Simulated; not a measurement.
Program: an electronic-structure code.

Basis-set series for CH$_{3}$ClFNbS, SMILES `[CH3][Nb]([F])(=[S])[Cl]`. Charge 0, multiplicity 1. Nb: def2 effective core potential. The geometry is a stationary point of PBE0-D4/def2-TZVP.

```json
{"functional": "PBE0-D4", "basis": "def2-SVP", "functions": "110", "energy (Eh)": "-1054.49613", "HOMO (eV)": "-8.15", "LUMO (eV)": "-2.81"}
{"functional": "PBE0-D4", "basis": "def2-TZVPP", "functions": "244", "energy (Eh)": "-1054.97482", "HOMO (eV)": "-8.12", "LUMO (eV)": "-2.83"}
{"functional": "ωB97M-V", "basis": "def2-SVP", "functions": "110", "energy (Eh)": "-1054.74547", "HOMO (eV)": "-10.20", "LUMO (eV)": "-0.66"}
{"functional": "ωB97M-V", "basis": "def2-TZVPP", "functions": "244", "energy (Eh)": "-1055.22635", "HOMO (eV)": "-10.21", "LUMO (eV)": "-0.72"}
```

Question: Give the rows for def2-QZVPP. (Best estimate.)

Answer: The calculation gave: 
```tsv
functional	basis	functions	energy (Eh)	HOMO (eV)	LUMO (eV)
PBE0-D4	def2-QZVPP	425	-1055.01110	-8.12	-2.83
ωB97M-V	def2-QZVPP	425	-1055.26100	-10.22	-0.73
```

Wall times of runs on this molecule (8 atoms): PBE0-D4/def2-SVP single point, 1.6 s; PBE0-D4/def2-QZVPP single point, 10 s; wB97M-V/def2-TZVPP single point, 16 s; PBE0-D4/def2-TZVP vibrational analysis, 2.2 min. They ran on 4 threads of Arm Neoverse V1. The hosts were shared, and the program was a development build.
